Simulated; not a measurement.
Reactions of `C[Si](C)(O)P`.

Isolated molecules relaxed with PBE0-D4/def2-TZVP; ΔE leaves out vibrations. CBS: MP2 limit from def2 TZ/QZ plus the TZ coupled-cluster correction, frozen cores. This one scheme is used for every species. DFT in def2-TZVPP. Elements past krypton have def2 core potentials. For Nb outer-core shells are correlated without core-valence functions, which leaves a few kJ/mol of doubt a bond. One conformer a species, not always the lowest.

```csv
reaction,r2SCAN-D4 (kcal/mol)
`C[Si](C)(O)P` + `O[Si]Cl` → `CO[Si]Cl` + `C[SiH](O)P`,22.9
`C[Si](C)(O)P` + `C[SiH](F)C#N` → `C[Si](C)(F)C#N` + `C[SiH](O)P`,-3.3
`C[Si](C)(O)P` + `[NH]=[Nb]([F])([F])[F]` → `C[N]=[Nb]([F])([F])[F]` + `C[SiH](O)P`,12.5
`C[Si](C)(O)P` + `B[SiH](O)F` → `B[SiH](F)OC` + `C[SiH](O)P`,23.9
```

Q: Give the CCSD(T)/CBS values in the same order. (An estimate is asked.)

A: the program gave: 23.5, -2.6, 12.5, 24.0 kcal/mol.

Largest T1 diagnostic: 0.021, for `[NH]=[Nb]([F])([F])[F]`.

Wall-clock times of runs on species here: PBE0-D4/def2-TZVP vibrational analysis (8 runs), 26 s to 5.6 min each. They ran on 2 to 4 threads of various Arm Neoverse and Intel Xeon processors (where recorded). Some shared hosts; development build.
